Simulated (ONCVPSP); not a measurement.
# Pseudopotential generation for gallium: ONCV, LDA (Perdew-Zunger), scalar-relativistic.

- Element: gallium
- Generator: ONCVPSP 4.0.1
- Type: optimised norm-conserving Vanderbilt (ONCV)
- Functional: LDA (Perdew-Zunger)
- Relativity: scalar-relativistic
- Frozen core: [Ar]
- Valence charge: 13
- Reference configuration: 3d10 4s2 4p0.5 (charge +0.5)
- Partial waves: 4s: rc 1.45 bohr, ncon 4, nbas 8, qcut 4.2 1/bohr, 2 projectors, debl 1.6 Ha; 4p: rc 1.95 bohr, ncon 3, nbas 7, qcut 3.4 1/bohr, 3 projectors, debl 1.4 Ha; 3d: rc 0.75 bohr, ncon 3, nbas 7, qcut 16.7 1/bohr, 2 projectors, debl 3 Ha
- Local potential: polynomial inside 0.70 bohr (lpopt 5, dvloc0 0 Ha)
- Core correction: polynomial model core, fcfact 0.2

All-electron outer shells of the reference configuration (LDA (Perdew-Zunger), scalar-relativistic, ld1.x):

```
shell  level (eV)  outermost node (bohr)  outermost maximum (bohr)
   3s     -151.31                   0.27                      0.56
   3p     -102.54                   0.24                      0.56
   3d      -23.28                      –                      0.53
   4s      -12.70                   0.81                      1.87
   4p       -5.82                   0.87                      2.41
```

Task: Does this generation succeed?

Result: No. ONCVPSP 4.0.1 stopped with "optimize: ERROR ps0norm > uunorm, code will stop": the continuity conditions at rc already need more norm inside rc than the all-electron wave has, so norm conservation cannot be met. It happened in the s channel.

The ONCVPSP run behind this lasted 0.29 s of wall time on one thread (processor not recorded).
